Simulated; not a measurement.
Trend from Rf3+ to Hs3+: ionisation energy by Delta-SCF between NIST ground configurations, and size. Calculated with a radial shooting solver on a logarithmic mesh with Libxc functionals: scalar-relativistic Kohn-Sham, PBE, spin-polarised, spherical densities, finite nucleus; open shells are filled with parallel spins first (spin-orbit coupling, left out, can overturn this in heavy ions); Fermi nuclear charge, rms radius of each element as measured or else 0.836 A^(1/3) + 0.57 fm.

[
 {"species": "Rf3+", "configuration": "[Rn] 5f14 7s1", "configuration of the ion": "[Rn] 5f14", "IE (eV)": "32.235", "NIST (eV)": "31.87", "kind": "theory", "outermost": "7s", "<r> outermost (bohr)": "2.70", "r at 0.001 e/bohr^3 (bohr)": "3.80"},
 {"species": "Db3+", "configuration": "[Rn] 5f14 6d2", "configuration of the ion": "[Rn] 5f14 6d1", "IE (eV)": "33.178", "NIST (eV)": "33", "kind": "theory", "outermost": "6d", "<r> outermost (bohr)": "2.06", "r at 0.001 e/bohr^3 (bohr)": "3.58"},
 {"species": "Sg3+", "configuration": "[Rn] 5f14 6d3", "configuration of the ion": "[Rn] 5f14 6d2", "IE (eV)": "35.400", "NIST (eV)": "35.5", "kind": "semi-emp.", "outermost": "6d", "<r> outermost (bohr)": "1.97", "r at 0.001 e/bohr^3 (bohr)": "3.63"},
 {"species": "Bh3+", "configuration": "[Rn] 5f14 6d4", "configuration of the ion": "[Rn] 5f14 6d3", "IE (eV)": "37.550", "NIST (eV)": "37.3", "kind": "semi-emp.", "outermost": "6d", "<r> outermost (bohr)": "1.89", "r at 0.001 e/bohr^3 (bohr)": "3.63"},
 {"species": "Hs3+", "configuration": "[Rn] 5f14 6d4 7s1", "configuration of the ion": "[Rn] 5f14 6d4", "IE (eV)": "39.065", "NIST (eV)": "37.7", "kind": "semi-emp.", "outermost": "7s", "<r> outermost (bohr)": "2.35", "r at 0.001 e/bohr^3 (bohr)": "3.74"}
]

Reference values: NIST Atomic Spectra Database (exp. = measured, semi-emp. = semi-empirical, theory = theoretical value adopted there). Open shells are spherical and high-spin; term and fine-structure splittings are not resolved. Spin-orbit splitting is averaged out at the scalar-relativistic level.

Cost: 10 timed runs behind this needed 0.46 to 0.53 s of wall time each (median 0.5 s), on one thread (processor not recorded).
